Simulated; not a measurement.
The numbers below are computed, except where a source is named.
Species: Pu48+. Configuration: [Kr] 4d10 (the NIST ground configuration).

Code: a radial shooting solver on a logarithmic mesh with Libxc functionals. Model: scalar-relativistic Kohn-Sham, PBE, spin-unpolarised, spherical densities, point nucleus.

Energy parts (Ry):
| part | energy |
|---|---|
| total | -56074.5207 |
| kinetic | 67242.0968 |
| electron-nucleus | -134754.1609 |
| Hartree | 12230.7615 |
| exchange-correlation | -793.2181 |

Orbitals (lengths in bohr, moments of r in powers of bohr; <r^-3> diverges for s and p1/2; r(max) is where P^2 peaks; r(90%) holds 90 % of the orbital's charge):
orbital  occ.  eigenvalue (Ry)    r(max)  r(90%)  <r^-3>      <r^2>
1s          2        -9163.668  0.007795  0.0245       -  0.0002455
2s          2        -1862.827   0.04666  0.0867       -   0.003660
2p          6        -1563.572   0.04016  0.0851   52120   0.003317
3s          2        -595.9039    0.1320   0.209       -    0.02314
3p          6        -512.9126    0.1352   0.219   12990    0.02491
3d         10        -444.7453    0.1106   0.205    1411    0.02067
4s          2        -259.7386    0.2844   0.413       -    0.09554
4p          6        -230.2507    0.3011   0.441    4135     0.1075
4d         10        -203.4103    0.2975   0.450   438.8     0.1089

The highest occupied level is 4d at -2767.5 eV. The density falls to 0.001 e/bohr^3 at r = 0.88 bohr. For comparison, the ionisation energy in NIST's Atomic Spectra Database is 2774 eV (theoretical). In exact Kohn-Sham theory the highest level is minus the ionisation energy; the functional's error, spin-orbit coupling or QED terms that a run lacks, the filling of open shells and the uncertainty of a tabulated value can all part the two.

Beside tabulated values, note that scalar-relativistic runs lack spin-orbit coupling.

The run behind this took 0.16 s (wall time) on one thread (processor not recorded).
